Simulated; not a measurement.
trans-V(NCMe)2Br4 (C₄H₆Br₄N₂V). Charge 0, multiplicity 2. Geometry PBE-D4/def2-SVP.

```xyz
17

Br    0.506   -2.336   -0.465
Br   -0.511    2.322    0.463
Br   -2.373   -0.535    0.014
Br    2.368    0.520   -0.017
C    -0.156    0.598   -3.154
C    -0.225    0.878   -4.573
C     0.155   -0.602    3.153
C     0.229   -0.868    4.575
N    -0.101    0.375   -2.012
N     0.096   -0.387    2.009
V    -0.003   -0.008   -0.001
H     0.634    0.413   -5.097
H    -0.201    1.973   -4.746
H    -1.166    0.471   -4.996
H    -0.672   -0.472    5.086
H     1.128   -0.382    5.006
H     0.293   -1.960    4.755
```

Single mean-field runs in def2-TZVP are fitted with def2-universal-jkfit. Another isomer (doublet) lies 0.10 eV lower at PBE0-D4/def2-TZVP; other spin states weren't run for this one.

Task: Estimate the α-spin orbital energies around the gap (eV) with PBE-D4/def2-SVP, PBE-D4/def2-TZVP, r2SCAN-D4/def2-TZVP, PBE0-D4/def2-SVP, PBE0-D4/def2-TZVP.

Result: 
```json
{"orbital": "HOMO−5", "PBE-D4/def2-SVP": "-6.26", "PBE-D4/def2-TZVP": "-6.51", "r2SCAN-D4/def2-TZVP": "-6.80", "PBE0-D4/def2-SVP": "-7.46", "PBE0-D4/def2-TZVP": "-7.67"}
{"orbital": "HOMO−4", "PBE-D4/def2-SVP": "-5.89", "PBE-D4/def2-TZVP": "-6.14", "r2SCAN-D4/def2-TZVP": "-6.41", "PBE0-D4/def2-SVP": "-7.04", "PBE0-D4/def2-TZVP": "-7.24"}
{"orbital": "HOMO−3", "PBE-D4/def2-SVP": "-5.66", "PBE-D4/def2-TZVP": "-5.92", "r2SCAN-D4/def2-TZVP": "-6.18", "PBE0-D4/def2-SVP": "-6.79", "PBE0-D4/def2-TZVP": "-6.99"}
{"orbital": "HOMO−2", "PBE-D4/def2-SVP": "-5.66", "PBE-D4/def2-TZVP": "-5.92", "r2SCAN-D4/def2-TZVP": "-6.18", "PBE0-D4/def2-SVP": "-6.78", "PBE0-D4/def2-TZVP": "-6.98"}
{"orbital": "HOMO−1", "PBE-D4/def2-SVP": "-5.08", "PBE-D4/def2-TZVP": "-5.33", "r2SCAN-D4/def2-TZVP": "-5.57", "PBE0-D4/def2-SVP": "-6.74", "PBE0-D4/def2-TZVP": "-6.89"}
{"orbital": "HOMO", "PBE-D4/def2-SVP": "-4.77", "PBE-D4/def2-TZVP": "-4.96", "r2SCAN-D4/def2-TZVP": "-5.54", "PBE0-D4/def2-SVP": "-6.22", "PBE0-D4/def2-TZVP": "-6.41"}
{"orbital": "LUMO", "PBE-D4/def2-SVP": "-4.60", "PBE-D4/def2-TZVP": "-4.78", "r2SCAN-D4/def2-TZVP": "-5.01", "PBE0-D4/def2-SVP": "-4.22", "PBE0-D4/def2-TZVP": "-4.24"}
{"orbital": "LUMO+1", "PBE-D4/def2-SVP": "-4.30", "PBE-D4/def2-TZVP": "-4.49", "r2SCAN-D4/def2-TZVP": "-4.63", "PBE0-D4/def2-SVP": "-3.73", "PBE0-D4/def2-TZVP": "-3.81"}
{"orbital": "LUMO+2", "PBE-D4/def2-SVP": "-2.39", "PBE-D4/def2-TZVP": "-2.59", "r2SCAN-D4/def2-TZVP": "-2.80", "PBE0-D4/def2-SVP": "-2.07", "PBE0-D4/def2-TZVP": "-2.18"}
{"orbital": "LUMO+3", "PBE-D4/def2-SVP": "-2.17", "PBE-D4/def2-TZVP": "-2.35", "r2SCAN-D4/def2-TZVP": "-2.33", "PBE0-D4/def2-SVP": "-1.46", "PBE0-D4/def2-TZVP": "-1.54"}
{"orbital": "LUMO+4", "PBE-D4/def2-SVP": "-1.45", "PBE-D4/def2-TZVP": "-1.59", "r2SCAN-D4/def2-TZVP": "-1.43", "PBE0-D4/def2-SVP": "-0.53", "PBE0-D4/def2-TZVP": "-0.64"}
{"orbital": "LUMO+5", "PBE-D4/def2-SVP": "-1.44", "PBE-D4/def2-TZVP": "-1.58", "r2SCAN-D4/def2-TZVP": "-1.42", "PBE0-D4/def2-SVP": "-0.53", "PBE0-D4/def2-TZVP": "-0.63"}
{"orbital": "β HOMO", "PBE-D4/def2-SVP": "-5.10", "PBE-D4/def2-TZVP": "-5.35", "r2SCAN-D4/def2-TZVP": "-5.62", "PBE0-D4/def2-SVP": "-6.28", "PBE0-D4/def2-TZVP": "-6.46"}
{"orbital": "β LUMO", "PBE-D4/def2-SVP": "-4.10", "PBE-D4/def2-TZVP": "-4.30", "r2SCAN-D4/def2-TZVP": "-4.24", "PBE0-D4/def2-SVP": "-3.38", "PBE0-D4/def2-TZVP": "-3.51"}
```

Wall time of the runs with 17 atoms in the input: PBE-D4/def2-SVP single point, 18 s; r2SCAN-D4/def2-TZVP single point, 18 s; PBE0-D4/def2-TZVP single point, 22 s; PBE0-D4/def2-SVP single point, 23 s; PBE-D4/def2-TZVP single point, 27 s. They ran on one NVIDIA H100 GPU, with 2 threads of AMD EPYC 7R13. Launch command: `dft run in.yaml --threads 2 --pin off --events-out ev --progress --plain --max-ram 32768MiB --backend cuda --devices 0, --max-vram 18GiB`. This isn't a like-for-like benchmark. The hosts and some GPUs were shared, and the program was a development build.
